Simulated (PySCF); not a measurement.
Input for PySCF:
```python
from pyscf import gto, scf, mcscf
import numpy

mol = gto.M(
    atom='''
C    -0.000000   -0.000000   -0.508460
O     0.000000    0.000000    0.582126
H    -0.000000   -0.000000   -1.606252
''',
    basis='sto-3g',
    charge=1,
    spin=0,
    verbose=4,
)

mf = scf.RHF(mol)
mf.kernel()
mc = mcscf.CASSCF(mf, 5, 4)
mc.fix_spin_(ss=0.0)
mc.kernel()
occ = numpy.linalg.eigvalsh(mc.fcisolver.make_rdm1(mc.ci, mc.ncas, mc.nelecas))[::-1]
ss = mc.fcisolver.spin_square(mc.ci, mc.ncas, mc.nelecas)[0]
print('natural occupations', occ.round(4), ' <S^2>', round(ss, 4))
```

### Question
Predict the total energy from PySCF with CASSCF(4,5)/STO-3G.

### Answer
-111.5911 Eh

### Question
Estimate the number of basis functions that CASSCF(4,5)/STO-3G returns for this input.

### Answer
11

### Question
What nuclear repulsion energy does CASSCF(4,5)/STO-3G give?

### Answer
28.1174 Eh

### Question
Give the SCF-reference HOMO energy at the level CASSCF(4,5)/STO-3G.

### Answer
-27.18 eV
